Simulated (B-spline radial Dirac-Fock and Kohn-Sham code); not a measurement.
**Magnetic form factor of the 5f shell of Cf⁷⁺**

System: Cf⁷⁺, 1s2 2s2 2p6 3s2 3p6 3d10 4s2 4p6 4d10 4f14 5s2 5p6 5d10 5f5 6s2 6p6.

The computed values come from a radial atomic solver: relativistic Hartree-Fock (Dirac-Fock) wave functions, averaged over the configuration. ⟨j_K⟩ is the integral of the 5f radial density with the spherical Bessel function j_K(4πsr), s = sin θ/λ.

Hund's rules give S = 5/2, L = 5, J = 5/2 for 5f5, so g = 0.286, and the dipole approximation is F = ⟨j0⟩ + C₂⟨j2⟩ with C₂ = (2 − g)/g = 6.000.

| s (Å⁻¹) | ⟨j0⟩ | ⟨j2⟩ | ⟨j4⟩ | ⟨j6⟩ | F (dipole) |
| --- | --- | --- | --- | --- | --- |
| 0 | 1.0000 | 0.0000 | 0.0000 | 0.0000 | 1.0000 |
| 0.05 | 0.9796 | 0.0081 | 0.0000 | 0.0000 | 1.0284 |
| 0.1 | 0.9208 | 0.0311 | 0.0004 | 0.0000 | 1.1075 |
| 0.15 | 0.8305 | 0.0652 | 0.0019 | 0.0000 | 1.2215 |
| 0.2 | 0.7183 | 0.1049 | 0.0055 | 0.0002 | 1.3479 |
| 0.25 | 0.5953 | 0.1447 | 0.0119 | 0.0006 | 1.4636 |
| 0.3 | 0.4717 | 0.1796 | 0.0214 | 0.0016 | 1.5493 |
| 0.35 | 0.3559 | 0.2060 | 0.0336 | 0.0035 | 1.5922 |
| 0.4 | 0.2536 | 0.2222 | 0.0478 | 0.0064 | 1.5871 |
| 0.45 | 0.1682 | 0.2279 | 0.0628 | 0.0105 | 1.5356 |
| 0.5 | 0.1004 | 0.2240 | 0.0776 | 0.0158 | 1.4445 |
| 0.6 | 0.0140 | 0.1946 | 0.1020 | 0.0291 | 1.1817 |
| 0.7 | -0.0215 | 0.1499 | 0.1157 | 0.0439 | 0.8778 |
| 0.8 | -0.0258 | 0.1033 | 0.1176 | 0.0573 | 0.5942 |
| 0.9 | -0.0148 | 0.0631 | 0.1099 | 0.0674 | 0.3639 |
| 1 | 0.0006 | 0.0327 | 0.0958 | 0.0730 | 0.1969 |
| 1.1 | 0.0147 | 0.0123 | 0.0787 | 0.0742 | 0.0888 |
| 1.2 | 0.0250 | 0.0006 | 0.0610 | 0.0716 | 0.0283 |
| 1.4 | 0.0328 | -0.0054 | 0.0308 | 0.0588 | 0.0001 |
| 1.6 | 0.0287 | -0.0001 | 0.0111 | 0.0420 | 0.0281 |

Radial moments of the shell: ⟨r²⟩ = 1.119, ⟨r⁴⟩ = 2.078, ⟨r⁶⟩ = 5.958 in powers of bohr.
